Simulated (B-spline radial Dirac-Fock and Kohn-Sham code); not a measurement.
**Two-hole binding energies of Md⁶⁷⁺**

System: Md⁶⁷⁺ in the configuration 1s2 2s2 2p6 3s2 3p6 3d10 4s2 4p4.

Model: Dirac-Fock (average of configuration) total-energy differences with a finite nucleus, the Breit interaction including its frequency dependence, and self-energy and vacuum-polarisation corrections. Program: a radial B-spline solver. U is the two-hole binding energy less the two single-hole energies, the effective repulsion of the holes after relaxation. Each two-hole energy is an average over J within one jj subconfiguration.

```csv
holes,E(a) (eV),E(b) (eV),E(ab) (eV),U (eV)
1s⁻²,149915.0,149915.0,302366.3,2536.3
1s⁻¹ 3d3/2⁻¹,149915.0,9032.0,?,?
1s⁻¹ 3d5/2⁻¹,149915.0,8743.3,158893.4,235.2
2s⁻²,32736.3,32736.3,65943.0,470.5
2s⁻¹ 2p1/2⁻¹,32736.3,31791.5,64990.5,462.7
2p1/2⁻²,31791.5,31791.5,64192.8,609.7
2s⁻¹ 3p1/2⁻¹,32736.3,11157.1,44142.1,248.8
2p1/2⁻¹ 3s⁻¹,31791.5,11574.6,43605.5,239.4
2p1/2⁻¹ 3d3/2⁻¹,31791.5,9032.0,41065.5,242.0
2p1/2⁻¹ 3d5/2⁻¹,31791.5,8743.3,40769.7,234.9
3p1/2⁻²,11157.1,11157.1,22513.1,198.9
3d3/2⁻²,9032.0,9032.0,18256.8,192.9
3d3/2⁻¹ 3d5/2⁻¹,9032.0,8743.3,17965.5,190.3
3d5/2⁻²,8743.3,8743.3,17672.2,185.7
```

Question: Give the missing two-hole energy and U.

Answer: E(ab) = 159196.2 eV and U = 249.2 eV.

Values without a named source are computed, but for edge energies of neutral atoms, which are taken from tables.
